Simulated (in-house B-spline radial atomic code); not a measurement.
Ionisation energies along the 10-electron series, configuration [He] 2s2 2p6, as differences of self-consistent energies. Dirac energy differences include first-order Breit, QED and recoil terms. NIST's values go from ground level to ground level; the uncertainty of those that are theory runs from under 0.1 % in few-electron ions to several per cent in heavy many-electron ones. Computed with a B-spline radial code for spherical atoms: Dirac-Hartree-Fock, average of the configuration, finite nuclei.

```csv
ion,configuration after,ionisation energy (eV),IE/(q+1)² (eV),Breit and QED recoil part (eV),tabulated value (eV),tabulated kind,computed minus tabulated (eV)
Np83+,[He] 2s2 2p5,27242.4,3.8609,-70.729,25870,tabulated theory,1372
Pu84+,[He] 2s2 2p5,?,?,?,?,tabulated theory,?
Am85+,[He] 2s2 2p5,28636.9,3.8719,-76.549,27110,tabulated theory,1527
Cm86+,[He] 2s2 2p5,29351.5,3.8779,-79.609,27740,tabulated theory,1611
Bk87+,[He] 2s2 2p5,?,?,?,?,tabulated theory,?
Cf88+,[He] 2s2 2p5,30816.6,3.8905,-86.054,29000,tabulated theory,1817
Es89+,[He] 2s2 2p5,?,?,?,?,tabulated theory,?
Fm90+,[He] 2s2 2p5,32331.1,3.9043,-92.958,30300,tabulated theory,2031
Md91+,[He] 2s2 2p5,33107.6,3.9116,-96.594,31000,tabulated theory,2108
No92+,[He] 2s2 2p5,33897.3,3.9192,-100.36,31700,tabulated theory,2197
```

Task: Fill in the row of Pu84+.

Result: ionisation energy (eV): 27933.9; IE/(q+1)² (eV): 3.8663; Breit and QED recoil part (eV): -73.59; tabulated value (eV): 26480; computed minus tabulated (eV): 1454.

Task: Fill in the row of Bk87+.

Result: ionisation energy (eV): 30078.0; IE/(q+1)² (eV): 3.884; Breit and QED recoil part (eV): -82.776; tabulated value (eV): 28380; computed minus tabulated (eV): 1698.

Task: Fill in the row of Es89+.

Result: ionisation energy (eV): 31567.6; IE/(q+1)² (eV): 3.8972; Breit and QED recoil part (eV): -89.446; tabulated value (eV): 29700; computed minus tabulated (eV): 1868.

Where a p, d or f electron is removed, the computed value is a mean over both j, so part of the spin-orbit splitting enters the gap to the tabulated one, beside averaging over terms, missing correlation and the tabulated value's own uncertainty.

Cost: 20 timed runs behind this needed 0.25 to 0.63 s of wall time each (median 0.38 s), on one thread (processor not recorded).
